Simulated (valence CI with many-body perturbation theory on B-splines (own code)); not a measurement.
**Sensitivity of CI+MBPT for Hs XXVIII**

Computed by configuration interaction combined with many-body perturbation theory (CI+MBPT): three valence electrons over a frozen Dirac-Fock core [Xe] 4f14 5d10, a basis of 5 s, 5 p, 5 d, 5 f, 2 g functions for each j, with the one-electron correlation potential Σ1 (screened to all orders), the two-electron term Σ2, the three-electron term Σ3, Breit, model QED; selected single and double excitations, second order for the rest (own B-spline code, finite nucleus).

No measured spectrum was set against this ion. As an estimate, large intervals hold to a few tenths of a per cent, small ones and those within an open d or f shell to about a per cent. The start configuration was taken from a lighter ion of the sequence.

The reference run has the lowest level (5f5/2^3) J=9/2 and an ionisation energy of 693.335 eV. Its largest variational space holds 2753 state functions.

Levels are named by their leading jj configuration (3d3/2^4 stands for four electrons in 3d with j = 3/2), which in mixed levels can hold well under half, so a name can repeat and another be missing. Letters in brackets count levels of one name in rising energy.

Changed runs:
A. lowest core n in screening and Σ2 4 → 1
B. size limit of the variational space 10000 → 3000
C. correlating orbitals by l 2 2 3 3 2 → 4 4 3 0 0; shift of the energy in Σ1 (hartree) 0 → 5
D. logarithmic knot step 0.27 → 1.1 (bad on purpose)

Excitation energies of the reference run in cm⁻¹, and shifts in cm⁻¹:

```tsv
Level	Reference	A	B	C	D
(5f5/2^2 6s) J=7/2	21836	+35	0	+1272	
(5f5/2^3) J=3/2	24527	-0.2	0	+973	+404
(5f5/2^2 6s) J=9/2	30767	+36	0	+1964	
(5f5/2^2 6s) J=3/2	36994	+34	0	+1898	
(5f5/2^3) J=5/2	38538	+3.4	0	+1613	+2119
(5f5/2^2 6s) J=5/2	43776	+35	0	+2393	
(5f5/2^2 5f7/2) J=11/2 [a]	45460	-6.1	0	+362	+1902
(5f5/2^2 5f7/2) J=9/2	59637	+0.2	0	+1033	+1992
(5f5/2^2 5f7/2) J=13/2	67180	-11	0	+617	+2288
(5f5/2^2 5f7/2) J=5/2 [a]	67484	-2.6	0	+1285	+2231
(5f5/2^2 5f7/2) J=3/2 [a]	68347	-2.4	0	+1311	+2342
(5f5/2^2 5f7/2) J=7/2 [a]	69820	+0.4	0	+1381	+2148
Ionisation energy (eV)	693.335	-0.011	0	+0.891	+4.281
```

A blank means that the level has no clear partner in that run.

No effect on these energies: B.

Run times: 5 timed runs behind this took 58 s to 3.7 min of wall time each (median 1.8 min), on one thread of Arm Neoverse N1. The hosts were shared with other jobs, which can slow a run.
